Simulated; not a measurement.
Ionisation ladder of platinum, from Pt to Pt21+. Each ion is in the ground configuration listed by NIST, and IE = E(next ion) - E(this ion). Method: Dirac Kohn-Sham, PBE, spin-unpolarised, spherical densities, finite nucleus; open shells fill j = l - 1/2 first; Fermi nuclear charge, rms radius 5.427 fm; computed with a radial shooting solver on a logarithmic mesh with Libxc functionals.

species,configuration,E (hartree),"IE, Delta-SCF (eV)",-e(HOMO) (eV),HOMO,<r> HOMO (bohr),"IE, NIST (eV)",kind,error (eV)
Pt,[Xe] 4f14 5d9 6s1,-18442.8994,9.187,5.603,5d5/2,1.74,8.959,exp.,+0.228
Pt+,[Xe] 4f14 5d9,-18442.5618,19.328,13.730,5d5/2,1.68,18.6,exp.,+0.768
Pt2+,[Xe] 4f14 5d8,-18441.8514,31.449,25.171,5d5/2,1.58,29,theory,+2.449
Pt3+,[Xe] 4f14 5d7,-18440.6957,44.750,37.921,5d5/2,1.51,43,theory,+1.750
Pt4+,[Xe] 4f14 5d6,-18439.0512,59.041,51.743,5d5/2,1.45,56,theory,+3.041
Pt5+,[Xe] 4f14 5d5,-18436.8815,74.189,66.481,5d5/2,1.40,75,theory,-0.811
Pt6+,[Xe] 4f14 5d4,-18434.1551,92.318,84.092,5d3/2,1.33,91,theory,+1.318
Pt7+,[Xe] 4f14 5d3,-18430.7625,109.22,100.66,5d3/2,1.29,109,theory,+0.2
Pt8+,[Xe] 4f14 5d2,-18426.7488,126.75,117.88,5d3/2,1.26,126,theory,+0.7
Pt9+,[Xe] 4f14 5d1,-18422.0909,144.85,135.71,5d3/2,1.23,145,semi-emp.,0.0
Pt10+,[Xe] 4f14,-18416.7676,219.56,208.89,5p3/2,1.04,220,semi-emp.,-0.8
Pt11+,[Kr] 4d10 4f14 5s2 5p5,-18408.6990,241.14,230.29,5p3/2,1.03,245,theory,-3.9
Pt12+,[Kr] 4d10 4f14 5s2 5p4,-18399.8371,263.10,252.06,5p3/2,1.01,269,theory,-5.9
Pt13+,[Kr] 4d10 4f14 5s2 5p3,-18390.1684,285.40,274.19,5p3/2,0.999,293,theory,-7.6
Pt14+,[Kr] 4d10 4f14 5s2 5p2,-18379.6803,329.10,317.03,5p1/2,0.927,332,theory,-2.9
Pt15+,[Kr] 4d10 4f14 5s2 5p1,-18367.5859,353.47,341.23,5p1/2,0.916,358,theory,-4.5
Pt16+,[Kr] 4d10 4f14 5s2,-18354.5963,416.23,396.15,4f7/2,0.494,392,theory,+24.2
Pt17+,[Kr] 4d10 4f13 5s2,-18339.3000,457.31,435.65,5s1/2,0.854,445,theory,+12.3
Pt18+,[Kr] 4d10 4f12 5s2,-18322.4943,479.87,466.49,5s1/2,0.841,479,theory,+0.9
Pt19+,[Kr] 4d10 4f12 5s1,-18304.8595,506.83,493.29,5s1/2,0.834,507,theory,-0.2
Pt20+,[Kr] 4d10 4f12,-18286.2338,563.67,541.58,4f7/2,0.469,550,theory,+13.7
Pt21+,[Kr] 4d10 4f11,-18265.5194,608.69,585.97,4f7/2,0.461,610,theory,-1.3

Reference values: NIST Atomic Spectra Database (exp. = measured, semi-emp. = semi-empirical, theory = theoretical value adopted there). Errors are taken from the NIST values before rounding. The ionisation energy per charge of the ion left behind rises most, in proportion, at Pt10+ ([Xe] 4f14), from 14.485 to 19.960 eV. Against the entries that are not theoretical the mean signed error is +1.6 % and the largest +4.1 %. Spin polarisation and multiplet splitting are left out, so open shells lie too high by an amount that depends on their filling.

Beside tabulated values, note that spin-unpolarised runs miss the spin-polarisation part of the exchange energy of open shells.

Timing: 23 timed runs behind this took 0.16 to 5.8 s of wall time each (median 0.2 s), on one thread (processor not recorded).
